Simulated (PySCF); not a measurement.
Bonds: Al1-Se4, Al1-Se9, Se4-C5, Se4-Al6, Al6-Se9, Se9-C10. Al1 carries H2, H3; C5 carries H11, H12, H13; Al6 carries H7, H8; C10 carries H14, H15, H16.

Geometry: PBE0-D3(BJ)/def2-SVP; GIAO shifts from PySCF 2.14, gas phase, non-relativistic, averaged over equivalent atoms.

At PBE/pcSseg-1 (pcSseg-2 on Al) (252 basis functions, 67 s wall time on 1 thread of an Arm Neoverse V1, shared host):
| atoms | δ (ppm) |
| --- | --- |
| Al1/Al6 | 178.2 |
| H2/H3/H7/H8 | 5.09 |
| H11/H12/H13/H14/H15/H16 | 2.34 |
| Se4/Se9 | -318.9 |
| C5/C10 | 19.7 |

Referencing at the same level of theory: [Al(H2O)6]3+ for 27Al (σref 560.82); TMS for 1H (σref 31.20) and 13C (σref 180.03); 77Se (σref 1669.66) against Me2Se.

Predict the values at B3LYP/pcSseg-1 (pcSseg-2 on Al) on the same geometry.

Answers


```tsv
atoms	δ at B3LYP/pcSseg-1 (pcSseg-2 on Al)	change
Al1/Al6	181.7	+3.5
H2/H3/H7/H8	4.78	-0.31
H11/H12/H13/H14/H15/H16	2.27	-0.07
Se4/Se9	-332.2	-13.3
C5/C10	18.0	-1.7
```

δ = σ(ref) − σ, references computed at the same level: 27Al (571.15 ppm) against [Al(H2O)6]3+; TMS for 1H (31.38 ppm), 13C (179.24 ppm); 77Se (1680.17 ppm) against Me2Se.

The largest change is at Se4/Se9 (selenium bonded to C, 2 Al). Cost: 252 basis functions, 71 s wall time on 1 thread of an Arm Neoverse V1, shared host.

Relativistic effects, spin–orbit coupling among them, are left out; they matter for Se and for the light atoms bonded to it.
